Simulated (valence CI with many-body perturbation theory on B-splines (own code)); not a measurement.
Values are calculated unless marked as measured or tabulated.
Cm73+: what the settings do

Method: valence CI with perturbative core correlation (CI+MBPT): five valence electrons over a frozen Dirac-Fock core [Ar], a basis of 6 s, 6 p, 5 d, 5 f, 1 g functions for each j, with the one-electron correlation potential Σ1 (screened to all orders), the two-electron term Σ2, the three-electron term Σ3, Breit, model QED; selected single and double excitations, second order for the rest, scaled by the run's own slope (own B-spline code, finite nucleus).

The last digits are not significant, and no measured levels were compared; by estimate large intervals hold to a few tenths of a per cent, small ones and those within an open d or f shell to about a per cent. The list stops below the first excitations out of the core. Only levels of the ground parity were solved; by the run's estimate the other parity begins above the list, which can be wrong where configurations are misplaced.

The reference run has the lowest level (3d3/2^4 3d5/2) J=5/2 and an ionisation energy of 9182.70 eV. Its largest variational space holds 10000 state functions.

Levels are named by their leading jj configuration (3d3/2^4 stands for four electrons in 3d with j = 3/2), which in mixed levels can hold well under half, so a name can repeat and another be missing. Letters in brackets count levels of one name in rising energy.

Changed runs:
A. scale of Σ1 1 → 0; scale of Σ2 1 → 0; three-electron term on → off
B. QED terms on → off
C. screening of Σ1 on → off; cutoff of virtual states (hartree) 18432 → 40560
D. Davidson iteration limit 60 → 1 (bad on purpose)

Excitation energies of the reference run in cm⁻¹, and shifts in cm⁻¹:

```tsv
Level	Reference	A	B	C	D
(3d3/2^3 3d5/2^2) J=5/2 [a]	1820920	-15669	-4738	+397	+939
(3d3/2^3 3d5/2^2) J=11/2	1936130	-15028	-4731	+396	-1115
(3d3/2^3 3d5/2^2) J=7/2 [a]	1936610	-13527	-4726	+397	+1095
(3d3/2^3 3d5/2^2) J=3/2 [a]	1969690	-10583	-4726	+399	-941
(3d3/2^3 3d5/2^2) J=9/2	2014130	-12900	-4739	+398	+1574
(3d3/2^3 3d5/2^2) J=5/2 [b]	2068280	-10207	-4743	+400	+1775
(3d3/2^3 3d5/2^2) J=7/2 [b]	2112160	-8983	-4734	+400	+1561
(3d3/2^3 3d5/2^2) J=1/2	2138120	-7850	-4782	+404	-2595
(3d3/2^3 3d5/2^2) J=3/2 [b]	2344980	-4951	-4775	+407	-388
Ionisation energy (eV)	9182.70	-13.81	+0.046	-0.048	-0.49
```

Run D: The Davidson iterations stopped at their limit.

Run times: 5 timed runs behind this (1 unconverged or failed) lasted 16 to 19 s of wall time each (median 18 s), on one thread of Arm Neoverse V2. The hosts were shared with other jobs, which can slow a run.
